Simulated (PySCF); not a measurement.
## Isomerisation enthalpies of C10H14

**Measured values to compare with.**

From CRC Handbook of Chemistry and Physics, for the gas at 298.15 K: enthalpy of formation of `CC(C)(C)c1ccccc1` (tert-butylbenzene) -23 kJ/mol; enthalpy of formation of `CCCCc1ccccc1` (butylbenzene) -11.8 kJ/mol.

The results are set against them at the end.

Differences of these values give the isomerisation enthalpies. Geometries: GFN2-xTB; runs in PySCF, gas phase, with a dispersion term only where the level names one. Total electronic energies (Eh):

```csv
SMILES,PBE0/pcSseg-1
CC(C)(C)c1ccccc1,-388.97518
CCCCc1ccccc1,-388.97640
```

Zero-point and thermal terms are left out, so the computed numbers are electronic energies.

## Comparison

Relative to `CC(C)(C)c1ccccc1`, the lowest by measurement, in kJ/mol (measured: enthalpies at 298.15 K; computed: electronic energies):

```
          SMILES  measured  PBE0/pcSseg-1
CC(C)(C)c1ccccc1       0.0            0.0
    CCCCc1ccccc1      11.2           -3.2
```

Measured values: -23 kJ/mol (298.15 K; CRC Handbook of Chemistry and Physics) for the first row; the others come from the same table. Unsigned miss: PBE0/pcSseg-1 14.4 kJ/mol. PBE0/pcSseg-1 puts another isomer lowest. One conformer stands for `CCCCc1ccccc1`, not necessarily the lowest, while the measurement averages over conformers. Where a level misses, the cause wasn't examined.

Conformer computed: `[CH3:1][CH2:2][CH2:3][CH2:4][c:5]1[cH:6][cH:7][cH:8][cH:9][cH:10]1`: C1–C2–C3–C4 -178°, C2–C3–C4–C5 -66°, C3–C4–C5–C6 100°.

Run times: of two timed runs behind this (PBE0/pcSseg-1 NMR shielding; inputs of 24 atoms), the shorter took 52 s of wall time and the longer 2.7 min, on one thread of AMD EPYC (where recorded). Some hosts were shared with other jobs.
